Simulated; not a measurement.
`O/[C]([GaH2])=C/[SiH3]` + `O[SiH3]` → `[SiH3][GaH2]` + `OC(O)=C[SiH3]`  (redistribution)

Gas-phase electronic energies from the program, PBE0-D4/def2-TZVP geometries. CCSD(T)/CBS is the MP2 limit (def2-TZVPP, def2-QZVPP) plus CCSD(T) − MP2 in def2-TZVPP, frozen cores. DFT in def2-TZVPP. B3LYP here is the variant with VWN-RPA as its local correlation; programs differ in this. For Ga outer-core shells are correlated without core-valence functions, which leaves a few kJ/mol of doubt a bond. Scalar relativity is left out up to krypton. One conformer a species, not always the lowest.

| level | ΔE (kJ/mol) |
| --- | --- |
| ωB97M-V | 78.9 |
| B3LYP | 75.9 |
| LC-ωPBE | 66.4 |
| HF/def2-SVP | 41.6 |

**Question.** What does CCSD(T)/CBS give? (Estimate.)

**Answer.** Computed: +94.1 kJ/mol. The listed levels differ from it by -15.2, -18.2, -27.7, -52.5 kJ/mol.

Largest T1 diagnostic among the species: 0.014.

In def2-TZVPP, CCSD(T) changes the Hartree–Fock value by +11.0 kJ/mol (the triples alone add +2.1 kJ/mol) and MP2 changes it by +22.2 kJ/mol. At CCSD(T), def2-SVP lies −43.4 kJ/mol from the extrapolated value and def2-TZVPP −6.9 kJ/mol.

CCSD(T)/CBS has its own doubt, a few kJ/mol and more with outer-core shells, so smaller differences from it don't rank the levels.

Wall times of runs on species here (6 to 12 atoms): PBE0-D4/def2-TZVPP single point (4 runs), 1 to 3.3 s each; PBE0-D4/def2-TZVP vibrational analysis (4 runs), 22 s to 3 min each. They ran on 2 to 4 threads of Arm Neoverse V2 or Intel Xeon Platinum 8581C (where recorded). Some hosts were shared, so the times are rough. The program was a development build.
